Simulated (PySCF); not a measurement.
**How methods differ on the excitation energy of At⁺**

At⁺ [Xe] 4f14 5d10 6s2 6p4 (3P) → At⁺ [Xe] 4f14 5d10 6s1 6p5 (3P), as a difference of total energies. Calculation: PySCF 2.14, in aug-cc-pwCVTZ-DK3; scalar relativity by spin-free X2C-1e. Correlated levels: valence: [Xe] 4f14 5d10 frozen. The calculations carry no spin-orbit coupling.

| method | excitation energy (eV) |
| --- | --- |
| UHF | 14.242 |
| MP2 (valence) | 13.377 |
| SCS-MP2 (valence) | 13.248 |
| CCSD (valence) | 11.695 |
| CCSD(T) (valence) | 10.517 |

Q: How much does correlation contribute at CCSD(T) (valence)?

A: 10.517 − (14.242) = -3.725 eV, measured against UHF.

Spin-orbit coupling is strong in these open shells (close to jj coupling). The scalar numbers leave it out and a first-order estimate fails, so it can dominate the gap to the real levels.

The coupled-cluster amplitudes are large for the upper state (T1 above 0.03 or a double amplitude above 0.15), so a single reference is strained.
